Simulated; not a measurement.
C2H10BNSi (`BCN[SiH2]C`) at its PBE0-D4/def2-TZVP geometry, where that method's forces vanish. Charge 0, multiplicity 1.

```json
{"atom": "B1", "x (Å)": "-2.498", "y (Å)": "0.041", "z (Å)": "-1.219"}
{"atom": "C2", "x (Å)": "-1.232", "y (Å)": "-0.304", "z (Å)": "-0.405"}
{"atom": "N3", "x (Å)": "-0.321", "y (Å)": "0.763", "z (Å)": "-0.070"}
{"atom": "Si4", "x (Å)": "1.020", "y (Å)": "0.597", "z (Å)": "0.991"}
{"atom": "C5", "x (Å)": "2.275", "y (Å)": "-0.620", "z (Å)": "0.336"}
{"atom": "H6", "x (Å)": "-2.792", "y (Å)": "1.174", "z (Å)": "-1.482"}
{"atom": "H7", "x (Å)": "-3.221", "y (Å)": "-0.848", "z (Å)": "-1.564"}
{"atom": "H8", "x (Å)": "-1.653", "y (Å)": "-0.809", "z (Å)": "0.494"}
{"atom": "H9", "x (Å)": "-0.716", "y (Å)": "-1.130", "z (Å)": "-0.922"}
{"atom": "H10", "x (Å)": "-0.688", "y (Å)": "1.683", "z (Å)": "-0.248"}
{"atom": "H11", "x (Å)": "1.607", "y (Å)": "1.959", "z (Å)": "1.125"}
{"atom": "H12", "x (Å)": "0.608", "y (Å)": "0.121", "z (Å)": "2.350"}
{"atom": "H13", "x (Å)": "2.665", "y (Å)": "-0.300", "z (Å)": "-0.633"}
{"atom": "H14", "x (Å)": "3.113", "y (Å)": "-0.716", "z (Å)": "1.031"}
{"atom": "H15", "x (Å)": "1.833", "y (Å)": "-1.613", "z (Å)": "0.215"}
```

Problem. For each bond, give half the difference of the two atoms' forces along it (eV/Å; positive pushes the atoms apart) under PBE-D4, r2SCAN-D4, B3LYP-D4, ωB97M-V in def2-TZVPP. (An estimate is asked.)

Solution. Computed: 
| bond | length (Å) | PBE-D4 | r2SCAN-D4 | B3LYP-D4 | ωB97M-V |
| --- | --- | --- | --- | --- | --- |
| B1–C2 | 1.544 | -0.13 | -0.06 | 0.03 | 0.08 |
| B1–H6 | 1.200 | 0.10 | -0.02 | -0.11 | -0.13 |
| B1–H7 | 1.196 | 0.04 | -0.05 | -0.11 | -0.13 |
| C2–N3 | 1.443 | 0.01 | 0.22 | 0.27 | 0.29 |
| C2–H8 | 1.113 | 0.20 | 0.00 | -0.08 | -0.14 |
| C2–H9 | 1.103 | 0.17 | -0.02 | -0.10 | -0.14 |
| N3–Si4 | 1.719 | 0.08 | -0.04 | 0.03 | 0.04 |
| N3–H10 | 1.006 | 0.22 | -0.02 | -0.07 | -0.10 |
| Si4–C5 | 1.867 | -0.03 | 0.00 | 0.11 | 0.04 |
| Si4–H11 | 1.488 | 0.04 | -0.03 | -0.12 | -0.14 |
| Si4–H12 | 1.497 | 0.04 | -0.02 | -0.09 | -0.13 |
| C5–H13 | 1.092 | 0.11 | -0.01 | -0.04 | -0.04 |
| C5–H14 | 1.093 | 0.11 | -0.01 | -0.04 | -0.04 |
| C5–H15 | 1.093 | 0.11 | -0.01 | -0.05 | -0.04 |

B3LYP here is the variant with VWN-RPA as its local correlation; programs differ in this.

Wall times of runs on this molecule (15 atoms): PBE-D4/def2-TZVPP single point, 3.8 s; PBE0-D4/def2-TZVPP single point, 3.9 s; r2SCAN-D4/def2-TZVPP single point, 6.5 s; B3LYP-D4/def2-TZVPP single point, 7 s; wB97M-V/def2-TZVPP single point, 16 s; PBE0-D4/def2-TZVP relaxation, 2.6 min. They ran on 4 threads of Arm Neoverse V1. The hosts were shared, so the times are rough. The program was a development build.
